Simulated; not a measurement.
Spin states of SnH4, started from a rough parent molecule geometry. Each multiplicity (1, 3) was relaxed separately from this start (or a copy with other small noise):

```xyz
5

Sn     0.0045    -0.0099    -0.0229
H     -1.1028     1.1163    -0.5006
H      0.2734    -1.0884    -1.2018
H     -0.6060    -0.7408     1.3545
H      1.4308     0.7228     0.3709
```

Charge 0. Energies are electronic, without zero-point terms. Runs at multiplicity 5 are not shown (unconverged, doubtful or too high), so this orders the listed states alone. The multiplicity alone is fixed; the spatial state is the one that the search reached.

Results with r2SCANh/def2-TZVP with def2 ECPs (unrestricted):

```json
[
 {"state": "singlet", "ΔE (kcal/mol)": "0.0", "<S²>": "0.00", "point group": "Td", "bonding": "same bonds, tetrahedral", "Hessian": "minimum"},
 {"state": "triplet", "ΔE (kcal/mol)": "76.9", "<S²>": "2.00", "point group": "Cs (close to C3v)", "bonding": "separated H3Sn + H (closest contact H···H 4.3 Å)", "Hessian": "no bound minimum reached, the pieces drift apart (imaginary modes left, in cm⁻¹: 23i, 11i; the symmetry of the start may hold them in an orientation that does not bind)"}
]
```

- singlet: distances Sn1–H2 1.699 Å, Sn1–H3 1.699 Å, Sn1–H4 1.699 Å, Sn1–H5 1.699 Å; angles at Sn1 109, 109, 109, 109, 109, 109°.
- triplet: distances Sn1–H2 1.710 Å, Sn1–H3 1.710 Å, Sn1–H4 1.711 Å; angles at Sn1 109, 110, 110°.

Spin–orbit coupling is left out, which matters for heavy atoms.
triplet: Which piece holds the spin is not read from the run.
triplet: Distances between the pieces and their soft modes are only loosely converged.
